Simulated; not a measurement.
Results of a calculation; reference values are marked as such.
Isoelectronic series with 11 electrons, all held in the configuration [Ne] 3s1, which need not be the ground one along the series. Code: a radial shooting solver on a logarithmic mesh with Libxc functionals. Model: Dirac Kohn-Sham, PBE, spin-unpolarised, spherical densities, point nucleus. Total energies (hartree) and mean radii <r> (bohr) (* marks an orbital that is empty in some or all of the ions):

\begin{tabular}{lrrrrrr}
ion & E (hartree) & 3d3/2* & 3p3/2* & 3p1/2* & 3s1/2 & 2p3/2 \\ \hline
Ir66+ & -12393.5561 & 0.1477 & 0.1734 & 0.1617 & 0.1729 & 0.06714 \\
Pt67+ & -12757.9873 & 0.1455 & 0.1708 & 0.1590 & 0.1700 & 0.06618 \\
Au68+ & -13129.2464 & 0.1433 & 0.1683 & 0.1563 & 0.1672 & 0.06524 \\
Hg69+ & -13507.4487 & 0.1411 & 0.1658 & 0.1536 & 0.1644 & 0.06432 \\
Tl70+ & -13892.7145 & 0.1390 & 0.1634 & 0.1511 & 0.1618 & 0.06343 \\
Pb71+ & -14285.1695 & 0.1370 & 0.1611 & 0.1485 & 0.1591 & 0.06256 \\
Bi72+ & -14684.9454 & 0.1350 & 0.1588 & 0.1461 & 0.1566 & 0.06172 \\
Po73+ & -15092.1797 & 0.1331 & 0.1566 & 0.1437 & 0.1541 & 0.06089 \\
At74+ & -15507.0168 & 0.1312 & 0.1545 & 0.1413 & 0.1516 & 0.06008 \\
\end{tabular}

Timing: 9 timed runs behind this took 0.11 s of wall time each, on one thread (processor not recorded).
